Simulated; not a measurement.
Two isomers of CH5FGeO2: A = `C[O][GeH]([OH])[F]`, B = `[CH3][Ge]([OH])([OH])[F]`.

Isolated molecules relaxed with PBE0-D4/def2-TZVP; ΔE leaves out vibrations. CCSD(T)/CBS adds triple-zeta CCSD(T) − MP2 to the extrapolated MP2 energy (def2 sets, frozen cores). DFT in def2-TZVPP. B3LYP here is the variant with VWN-RPA as its local correlation; programs differ in this. For Ge outer-core shells are correlated without core-valence functions, which leaves a few kJ/mol of doubt a bond. Scalar relativity is left out up to krypton. Each species was taken in one conformer, which may not be the lowest.

(1) Which is lower in electronic energy at CCSD(T)/CBS, and by how much? (Best estimate.)

(2) Give E(B) − E(A) in kcal/mol with ωB97M-V, B3LYP, B2PLYP, r2SCAN-D4, MP2/def2-TZVPP, PBE0-D4, CCSD(T)/def2-TZVPP. (Best estimate.)

Largest T1 diagnostic: 0.012.

Answers

(1) The calculation gave: B, by 26.2 kcal/mol.

(2) The calculation gave: ωB97M-V -25.1, B3LYP -23.6, B2PLYP -24.7, r2SCAN-D4 -25.3, MP2/def2-TZVPP -27.1, PBE0-D4 -25.2, CCSD(T)/def2-TZVPP -25.5. None reverses the order clearly.

In def2-TZVPP, CCSD(T) changes the Hartree–Fock value by −3.1 kcal/mol (the triples alone add −0.1 kcal/mol) and MP2 changes it by −4.7 kcal/mol.

Wall times of runs on species here (10 atoms): PBE0-D4/def2-TZVPP single point (2 runs), 2.3 to 4 s each on 2 to 4 threads; PBE0-D4/def2-TZVP vibrational analysis, 91 s on 4 threads. They ran on AMD EPYC 7R13 or Intel Xeon 6975P-C. The hosts were shared with other jobs. The program was a development build.
